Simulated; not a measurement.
Born–Oppenheimer molecular dynamics of H12O4Si5 (21 atoms, charge 0, multiplicity 1). It goes on from the last frame of an earlier run, with new velocities.

Level of theory: RKS PBE0-D4/6-31G.

```yaml
ensemble: NVE (velocity Verlet)
time_step: 0.5 fs
steps_asked: 150
starting_velocities_drawn_for: 500 K
seed: 443522
```

Frames 1 fs apart, positions in Å.

Velocities at 10.0 fs (Å/ps):

```
Si 3.90 -1.74 -0.74
O -3.11 8.12 -5.08
Si -1.00 -1.21 2.79
H 2.52 -6.73 16.80
H 3.29 -7.34 -4.70
H -23.73 -18.28 17.86
O -0.50 1.63 -0.15
Si 5.01 -4.44 -0.10
H -26.34 8.69 1.12
H 8.97 -15.54 -0.09
H -10.06 5.48 13.66
O 0.64 1.07 -4.87
Si -6.48 3.47 -0.31
H 22.24 -11.68 15.08
H -5.23 -12.52 -5.08
H -20.88 -3.12 22.42
O 6.35 2.54 2.00
Si -1.52 -1.06 0.21
H 2.84 -4.82 -5.37
H -1.51 -4.36 3.80
H -3.19 -3.32 1.85
```

```xyz
21
Properties=species:S:1:pos:R:3 time_fs=10.0 energy_less_start_eV=0.618 T=249
Si -0.699 -0.779 0.272
O -0.822 -0.508 1.940
Si -0.516 0.350 3.355
H -1.852 0.908 3.775
H 0.204 -0.644 4.210
H 0.386 1.442 3.104
O 0.882 -0.914 -0.113
Si 2.394 -0.669 -0.749
H 2.877 -1.904 -1.385
H 2.478 0.533 -1.603
H 3.450 -0.756 0.362
O -1.422 0.608 -0.339
Si -2.121 1.727 -1.482
H -3.129 2.608 -0.742
H -1.018 2.594 -2.187
H -2.906 0.891 -2.587
O -1.606 -2.109 -0.154
Si -2.309 -3.710 -0.236
H -3.329 -3.836 0.877
H -3.228 -3.747 -1.381
H -1.092 -4.669 -0.320
21
Properties=species:S:1:pos:R:3 time_fs=11.0 energy_less_start_eV=0.604 T=255
Si -0.695 -0.781 0.271
O -0.825 -0.500 1.935
Si -0.517 0.348 3.357
H -1.849 0.901 3.793
H 0.207 -0.651 4.208
H 0.367 1.429 3.121
O 0.882 -0.912 -0.114
Si 2.400 -0.674 -0.749
H 2.849 -1.898 -1.388
H 2.487 0.519 -1.605
H 3.438 -0.747 0.376
O -1.421 0.609 -0.344
Si -2.127 1.730 -1.482
H -3.106 2.595 -0.728
H -1.026 2.579 -2.190
H -2.924 0.891 -2.561
O -1.600 -2.107 -0.152
Si -2.311 -3.711 -0.236
H -3.324 -3.842 0.873
H -3.230 -3.752 -1.381
H -1.099 -4.671 -0.317
21
Properties=species:S:1:pos:R:3 time_fs=12.0 energy_less_start_eV=0.521 T=289
Si -0.692 -0.782 0.272
O -0.828 -0.493 1.928
Si -0.519 0.346 3.360
H -1.844 0.892 3.816
H 0.207 -0.656 4.210
H 0.359 1.431 3.136
O 0.881 -0.911 -0.114
Si 2.405 -0.679 -0.748
H 2.822 -1.899 -1.401
H 2.496 0.510 -1.608
H 3.422 -0.732 0.388
O -1.420 0.611 -0.350
Si -2.134 1.733 -1.483
H -3.080 2.583 -0.714
H -1.040 2.560 -2.189
H -2.936 0.898 -2.529
O -1.594 -2.105 -0.151
Si -2.312 -3.711 -0.236
H -3.314 -3.851 0.872
H -3.232 -3.758 -1.389
H -1.115 -4.671 -0.313
21
Properties=species:S:1:pos:R:3 time_fs=13.0 energy_less_start_eV=0.388 T=342
Si -0.690 -0.783 0.272
O -0.831 -0.486 1.922
Si -0.521 0.344 3.363
H -1.838 0.882 3.843
H 0.205 -0.661 4.217
H 0.362 1.448 3.148
O 0.880 -0.909 -0.115
Si 2.411 -0.683 -0.747
H 2.795 -1.908 -1.425
H 2.505 0.505 -1.614
H 3.404 -0.710 0.400
O -1.420 0.613 -0.357
Si -2.140 1.735 -1.483
H -3.055 2.573 -0.700
H -1.058 2.538 -2.185
H -2.944 0.910 -2.492
O -1.588 -2.104 -0.149
Si -2.312 -3.711 -0.235
H -3.300 -3.862 0.875
H -3.233 -3.765 -1.404
H -1.137 -4.670 -0.308
21
Properties=species:S:1:pos:R:3 time_fs=14.0 energy_less_start_eV=0.267 T=391
Si -0.689 -0.784 0.273
O -0.834 -0.479 1.915
Si -0.523 0.341 3.365
H -1.831 0.872 3.873
H 0.201 -0.664 4.228
H 0.375 1.477 3.159
O 0.880 -0.907 -0.116
Si 2.418 -0.689 -0.746
H 2.769 -1.924 -1.457
H 2.514 0.504 -1.622
H 3.384 -0.684 0.411
O -1.419 0.615 -0.364
Si -2.146 1.737 -1.483
H -3.033 2.568 -0.684
H -1.078 2.515 -2.179
H -2.951 0.925 -2.455
O -1.582 -2.104 -0.147
Si -2.313 -3.710 -0.234
H -3.284 -3.875 0.882
H -3.232 -3.772 -1.424
H -1.163 -4.669 -0.302
21
Properties=species:S:1:pos:R:3 time_fs=15.0 energy_less_start_eV=0.212 T=414
Si -0.689 -0.783 0.275
O -0.836 -0.473 1.907
Si -0.525 0.338 3.368
H -1.824 0.859 3.905
H 0.194 -0.665 4.241
H 0.392 1.513 3.168
O 0.880 -0.906 -0.117
Si 2.424 -0.694 -0.745
H 2.745 -1.944 -1.494
H 2.524 0.506 -1.631
H 3.364 -0.654 0.421
O -1.418 0.617 -0.372
Si -2.151 1.738 -1.483
H -3.016 2.570 -0.665
H -1.098 2.494 -2.175
H -2.957 0.942 -2.420
O -1.577 -2.106 -0.146
Si -2.313 -3.708 -0.234
H -3.266 -3.890 0.894
H -3.228 -3.780 -1.446
H -1.192 -4.670 -0.295
21
Properties=species:S:1:pos:R:3 time_fs=16.0 energy_less_start_eV=0.228 T=408
Si -0.689 -0.783 0.276
O -0.838 -0.466 1.901
Si -0.527 0.335 3.370
H -1.817 0.846 3.939
H 0.185 -0.664 4.256
H 0.410 1.549 3.177
O 0.881 -0.904 -0.118
Si 2.431 -0.699 -0.743
H 2.721 -1.965 -1.535
H 2.533 0.509 -1.641
H 3.345 -0.622 0.432
O -1.416 0.619 -0.380
Si -2.157 1.738 -1.483
H -3.004 2.578 -0.642
H -1.114 2.477 -2.175
H -2.968 0.957 -2.390
O -1.572 -2.108 -0.145
Si -2.313 -3.706 -0.233
H -3.247 -3.906 0.910
H -3.220 -3.788 -1.468
H -1.219 -4.675 -0.288
21
Properties=species:S:1:pos:R:3 time_fs=17.0 energy_less_start_eV=0.276 T=388
Si -0.690 -0.781 0.278
O -0.841 -0.460 1.894
Si -0.529 0.332 3.372
H -1.810 0.832 3.975
H 0.174 -0.661 4.271
H 0.425 1.581 3.186
O 0.882 -0.902 -0.120
Si 2.438 -0.705 -0.742
H 2.699 -1.983 -1.575
H 2.542 0.512 -1.649
H 3.329 -0.588 0.442
O -1.415 0.621 -0.389
Si -2.162 1.738 -1.482
H -2.996 2.593 -0.617
H -1.125 2.466 -2.179
H -2.984 0.968 -2.369
O -1.567 -2.111 -0.144
Si -2.313 -3.703 -0.233
H -3.227 -3.923 0.928
H -3.207 -3.795 -1.487
H -1.242 -4.685 -0.281
21
Properties=species:S:1:pos:R:3 time_fs=18.0 energy_less_start_eV=0.310 T=374
Si -0.692 -0.779 0.280
O -0.842 -0.454 1.888
Si -0.531 0.329 3.373
H -1.804 0.817 4.011
H 0.163 -0.657 4.287
H 0.434 1.605 3.196
O 0.883 -0.901 -0.122
Si 2.444 -0.710 -0.740
H 2.678 -1.994 -1.611
H 2.550 0.513 -1.655
H 3.316 -0.554 0.454
O -1.413 0.623 -0.398
Si -2.167 1.738 -1.480
H -2.991 2.612 -0.591
H -1.129 2.461 -2.189
H -3.009 0.974 -2.358
O -1.563 -2.115 -0.143
Si -2.314 -3.699 -0.233
H -3.207 -3.939 0.949
H -3.190 -3.800 -1.503
H -1.259 -4.702 -0.274
21
Properties=species:S:1:pos:R:3 time_fs=19.0 energy_less_start_eV=0.313 T=373
Si -0.695 -0.776 0.281
O -0.844 -0.448 1.883
Si -0.533 0.326 3.375
H -1.797 0.800 4.045
H 0.150 -0.652 4.303
H 0.436 1.618 3.206
O 0.884 -0.899 -0.124
Si 2.450 -0.716 -0.740
H 2.658 -1.998 -1.641
H 2.559 0.512 -1.658
H 3.306 -0.520 0.465
O -1.411 0.624 -0.407
Si -2.171 1.736 -1.477
H -2.987 2.635 -0.566
H -1.128 2.462 -2.205
H -3.041 0.976 -2.357
O -1.559 -2.120 -0.142
Si -2.314 -3.695 -0.233
H -3.186 -3.955 0.971
H -3.168 -3.805 -1.513
H -1.271 -4.724 -0.268
```

Of the whole run (75 fs, mean temperature of the second half 363 K): The conserved energy stayed within 0.11 meV per atom of its start (net change 0.028 meV per atom), so the integration is sound. A run of 0.075 ps of so small a system gives no equilibrium averages. Limits of this set-up: no polarisation functions.

The run took 14 min on 4 threads of Arm Neoverse V1, on a shared host, peak memory 0.44 GiB.
